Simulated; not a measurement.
Reactions of CH$_{6}$BClSi$_{2}$, SMILES `ClB[SiH]1C[SiH2]1`.

Computed with an electronic-structure code on PBE0-D4/def2-TZVP structures; ΔE is electronic, products minus reactants. CCSD(T)/CBS adds triple-zeta CCSD(T) − MP2 to the extrapolated MP2 energy (def2 sets, frozen cores). This one scheme is used for every species. DFT in def2-TZVPP. For Br, Se outer-core shells are correlated without core-valence functions, which leaves a few kJ/mol of doubt a bond. Scalar relativity is left out up to krypton. Each species was taken in one conformer, which may not be the lowest. Close contacts that the SMILES don't draw, and that count in the energies: H···Al 1.99 Å in `[AlH2][SiH2][SiH]1C[SiH2]1`.

| reaction | PBE0-D4 (eV) | ωB97M-V (eV) | B2PLYP (eV) | CCSD(T)/CBS(def2) (eV) |
| --- | --- | --- | --- | --- |
| `ClB[SiH]1C[SiH2]1` + `[AlH2][SiH2]O[SiH3]` → `[AlH2][SiH2][SiH]1C[SiH2]1` + `[SiH3]OBCl` | -1.04 | -0.97 | -0.81 | -0.92 |
| `ClB[SiH]1C[SiH2]1` + `CC(=O)O` → `CC(=O)OBCl` + `C1[SiH2][SiH2]1` | -0.90 | -1.07 | -1.08 | -1.02 |
| `ClB[SiH]1C[SiH2]1` + `CB[SiH3]` → `CB([SiH3])BCl` + `C1[SiH2][SiH2]1` | 0.07 | 0.04 | 0.05 | 0.07 |
| `ClB[SiH]1C[SiH2]1` + HBr → `ClBBr` + `C1[SiH2][SiH2]1` | -0.70 | -0.80 | -0.81 | -0.77 |
| `ClB[SiH]1C[SiH2]1` + CH₃NH₂ → `NCBCl` + `C1[SiH2][SiH2]1` | 0.02 | -0.10 | -0.05 | -0.02 |
| `ClB[SiH]1C[SiH2]1` + `C1CO1` → `ClBC1CO1` + `C1[SiH2][SiH2]1` | -0.02 | -0.14 | -0.11 | -0.08 |
| `ClB[SiH]1C[SiH2]1` + H₂Se → `[SeH][SiH]1C[SiH2]1` + `BCl` | -0.54 | -0.62 | -0.62 | -0.62 |

Largest T1 diagnostic: 0.015, for `ClB[SiH]1C[SiH2]1`.

Wall-clock times of runs on species here (2 to 14 atoms): PBE0-D4/def2-TZVPP single point (18 runs), 0.5 to 4.8 s each; wB97M-V/def2-TZVPP single point (18 runs), 1.5 to 19 s each; PBE0-D4/def2-TZVP relaxation (18 runs), 2.5 to 73 s each; PBE0-D4/def2-TZVP vibrational analysis (13 runs), 3.1 s to 3.2 min each. They ran on 2 to 4 threads of various AMD EPYC, Arm Neoverse and Intel Xeon processors (where recorded). Some hosts were shared, so the times are rough. The program was a development build.
